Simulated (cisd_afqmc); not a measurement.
Input (AFQMC/CISD/cc-pVDZ; cisd_afqmc is a phaseless AFQMC code with CISD trial states that reads the integrals written by the unnamed code):

Unnamed-code input:
```python
import cisd_afqmc

open("ham.yaml", "w").write("""\
crystal:
  periodic: [false, false, false]
  atoms:
    - {symbol: B, position_ang: [0.56874272, 1.35285227, 0.94131234]}
    - {symbol: H, position_ang: [1.73982572, 1.10598977, 1.05399595]}
    - {symbol: H, position_ang: [0.29731590, 2.28451057, 0.23179534]}
    - {symbol: H, position_ang: [-0.08497894, 1.25305398, 1.94518602]}
    - {symbol: As, position_ang: [-0.11331639, -0.26954250, -0.18754722]}
    - {symbol: H, position_ang: [0.47414003, -0.50654244, -1.55791960]}
    - {symbol: H, position_ang: [-1.57534944, -0.34137049, -0.55699895]}
    - {symbol: H, position_ang: [0.04477393, -1.66500036, 0.36643769]}
basis:
  gaussian:
    orbitals: cc-pVDZ
magnetization: {spin_polarized: false}
correlation: {method: ccsd, electrons: outside_noble_gas, hamiltonian_folder: ham}
""")
rep = cisd_afqmc.dft("ham.yaml")
e_ccsd = rep["correlation"]["coupled_cluster"]["energy"]["hartree"]
out = cisd_afqmc.run("ham", e_ccsd, trial="CISD", walkers=100, populations=8, threads=8, dt=0.005, steps=40, early=24, settle=10, least=32,
    cut=5e-5, rank_cut=2e-4, target=0.0004, seconds=1500, seed=1, memory=17280, gpu=False)
```

Output:

```
orbitals 56, occupied [7], factors 350 of 714, rank of the doubles 140 of 343
E(HF) = -2262.297699
E(CCSD) on the cut factors = -2262.580330, shift to the whole factors -0.000008
Energy of the trial state on the determinant = -2262.580300
  tau behind 7.2 of longer steps, mean of the populations' last blocks
   2.0  -2262.58864
   4.0  -2262.58954
   6.0  -2262.58859
   8.0  -2262.58845
blocks 293 (0 outliers left out), error by blocks joined: 1: 0.00017, 2: 0.00021, 4: 0.00027, 8: 0.00030, 16: 0.00034
E(AFQMC/CISD) = -2262.58884 +/- 0.00034
```
